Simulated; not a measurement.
Species: Ac55+. Configuration: [Ar] 3d10 4s2 4p4 (the NIST ground configuration). Method: scalar-relativistic Kohn-Sham, PBE, spin-polarised, spherical densities, finite nucleus; open shells are filled with parallel spins first (spin-orbit coupling, left out, can overturn this in heavy ions); Fermi nuclear charge, rms radius 5.6697 fm; computed with a radial shooting solver on a logarithmic mesh with Libxc functionals.

Normalised radial functions P(r) = r R(r), r in bohr:

r,3d up,3d down,4p up
0.001637,0.0003,0.0003,0.0248
0.002081,0.0006,0.0006,0.0365
0.002645,0.0012,0.0012,0.0534
0.003336,0.0022,0.0022,0.0769
0.00424,0.0042,0.0042,0.1115
0.00539,0.0079,0.0079,0.1604
0.006798,0.0145,0.0145,0.2255
0.008642,0.0269,0.0269,0.3155
0.01099,0.0496,0.0496,0.4317
0.01385,0.0884,0.0884,0.5677
0.01761,0.1577,0.1577,0.7229
0.02239,0.2743,0.2744,0.8674
0.02824,0.4544,0.4545,0.9526
0.0359,0.7357,0.7358,0.9171
0.04563,1.1309,1.1311,0.6797
0.05755,1.6113,1.6117,0.2169
0.07316,2.1472,2.1476,-0.4490
0.09226,2.5791,2.5793,-1.0715
0.1173,2.7633,2.7635,-1.3404
0.1491,2.5437,2.5441,-0.8996
0.188,1.9641,1.9645,0.1913
0.239,1.1951,1.1945,1.4742
0.3039,0.5434,0.5418,2.1215
0.3832,0.1784,0.1774,1.8051
0.4872,0.0355,0.0352,0.9624
0.6193,0.0039,0.0039,0.3078
0.781,0.0002,0.0002,0.0572
0.9929,0.0000,0.0000,0.0048

3d up: eigenvalue -6187.8 eV, 0 radial nodes, <r> = 0.141 bohr, 90 % of the charge inside 0.216 bohr. 3d down: eigenvalue -6185.4 eV, 0 radial nodes, <r> = 0.141 bohr, 90 % of the charge inside 0.216 bohr. 4p up: eigenvalue -3455.1 eV, 2 radial nodes at r = 0.0626, 0.182 bohr, <r> = 0.316 bohr, 90 % of the charge inside 0.450 bohr.

Timing: the calculation behind this took 0.16 s of wall time on one thread (processor not recorded).
